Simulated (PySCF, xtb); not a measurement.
C₂H₇FSi₃, SMILES [SiH2](C#C[SiH2]F)[SiH3].

Harmonic wavenumbers (cm⁻¹) from GFN2-xTB in xtb 6.7.1 at its own minimum, in rising order: 7, 15, 43, 109, 111, 217, 248, 306, 364, 406, 456, 471, 487, 509, 572, 578, 663, 728, 762, 778, 801, 811, 815, 818, 879, 2172, 2187, 2220, 2237, 2246, 2247, 2310, 2332.

**Question.** What does r2SCAN-D4/def2-SVP (PySCF 2.14.0) give at its own minimum? (An estimate is asked for; the answer gives what the named calculation found.)

**Answer.** 16, 42, 89, 116, 122, 257, 298, 351, 369, 410, 460, 530, 588, 659, 727, 741, 766, 815, 860, 871, 915, 930, 931, 941, 963, 2196, 2212, 2219, 2220, 2229, 2236, 2263, 2266. Paired by order, the mean absolute difference is 61 cm⁻¹ and the zero-point energies are 42.8 and 45.2 kcal/mol.
